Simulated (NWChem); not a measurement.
```
               SMILES   formula  geometry optimised at
-  ------------------  --------  ---------------------
A    [SiH3][Be][GeH3]  BeGeSiH6          PBE0/def2-SVP
B  [NH2][Hf]([F])=[S]   HfNH2SF          PBE0/def2-SVP
C  [NH2][Ti](=[O])[F]   TiNH2OF    PBE-D3(BJ)/def2-SVP
D         C(B(O)Cl)#C  C2H2BClO          PBE0/def2-SVP
```

Q: Rank by dipole moment, lowest first, as NWChem gives it at PBE0/def2-SVP; def2 core potentials past Kr. Flexible species stand in one conformer each, which need not be the lowest.

A: A (0.11 D), D (2.96 D), C (3.64 D), B (5.87 D)
